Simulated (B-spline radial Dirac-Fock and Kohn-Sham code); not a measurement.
Auger parameter of uranium: the L3 level and its strongest L3-MM line

Model: relaxed Dirac-Fock hole states (ΔSCF) with Breit and QED corrections and a finite nucleus. Program: a radial atomic solver. The modified Auger parameter α′ is the binding energy plus the kinetic energy of the Auger electron; it does not depend on the energy zero. For free ions it tends to fall with charge, since less charge screens the final holes.

```tsv
species	configuration	binding 2p3/2 (eV)	Auger line	kinetic (eV)	α′ (eV)
U	[Rn] 5f3 6d1 7s2	17172.6	M4M5 J=4	9770.1	26942.7
U	[Rn] 5f3 6d3	17170.0	M4M5 J=4	9773.9	26943.9
U	[Rn] 5f1 6d3 7s2	17183.4	M4M5 J=4	9756.0	26939.4
U⁺	[Rn] 5f3 7s2	17181.1	M4M5 J=4	9760.0	26941.1
U²⁺	[Rn] 5f4	17181.7	M4M5 J=4	9760.4	26942.2
U³⁺	[Rn] 5f3	17197.1	M4M5 J=4	9742.1	26939.2
U⁴⁺	[Rn] 5f2	17214.4	M4M5 J=4	9722.2	26936.6
U⁵⁺	[Rn] 5f1	17233.2	M4M5 J=4	9700.8	26934.0
U⁶⁺	[Xe] 4f14 5d10 6s2 6p6	17253.5	M4M5 J=4	9678.0	26931.6
U⁷⁺	[Xe] 4f14 5d10 6s2 6p5	17270.7	M4M5 J=4	9660.3	26931.0
```

Values without a named source are computed, but for edge energies of neutral atoms, which are taken from tables.
